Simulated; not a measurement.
Consider the cleavage of the Si–Ga bond: `[CH3][Ga]([SiH3])[SH]` + `C[O][AlH][SH]` → `C[O][AlH][S][SiH3]` + `[CH3][GaH][SH]`.

Gas-phase electronic energies from the program, PBE0-D4/def2-TZVP geometries. CBS: MP2 limit from def2 TZ/QZ plus the TZ coupled-cluster correction, frozen cores. For Ga outer-core shells are correlated without core-valence functions, which leaves a few kJ/mol of doubt a bond. Scalar relativity is left out up to krypton. One conformer a species, not always the lowest.

| species | CCSD(T)/CBS(def2) energy (Eh) |
| --- | --- |
| `[CH3][Ga]([SiH3])[SH]` | -2653.10192 |
| `C[O][AlH][SH]` | -756.10453 |
| `C[O][AlH][S][SiH3]` | -1046.40772 |
| `[CH3][GaH][SH]` | -2362.81343 |

Question: Work out ΔE.

Answer: ΔE = (-1046.40772) + (-2362.81343) − (-2653.10192) − (-756.10453) = -0.01470 Eh = -9.2 kcal/mol.

Largest T1 diagnostic among the species: 0.013.

From PBE to PBE0 (25 % exact exchange), in def2-TZVPP and without D4, ΔE moves by −1.5 kcal/mol. The D4 term adds −1.1 kcal/mol with B3LYP and −0.6 kcal/mol with PBE0; it sums over pairs of atoms, weighted by their polarisabilities, and B3LYP, whose exchange is more repulsive, gets the larger term. In def2-TZVPP, CCSD(T) changes the Hartree–Fock value by +2.7 kcal/mol (the triples alone add +0.1 kcal/mol) and MP2 changes it by +0.7 kcal/mol.

B3LYP here is the variant with VWN-RPA as its local correlation; programs differ in this.

Wall-clock times of runs on species here (8 to 12 atoms): PBE0-D4/def2-TZVPP single point (4 runs), 1.4 to 4.3 s each; CCSD(T)/def2-TZVPP single point (4 runs), 25 s to 3.3 min each. They ran on 2 to 4 threads of Arm Neoverse V1 or Arm Neoverse V2 (where recorded). Some hosts were shared, and the program was a development build.
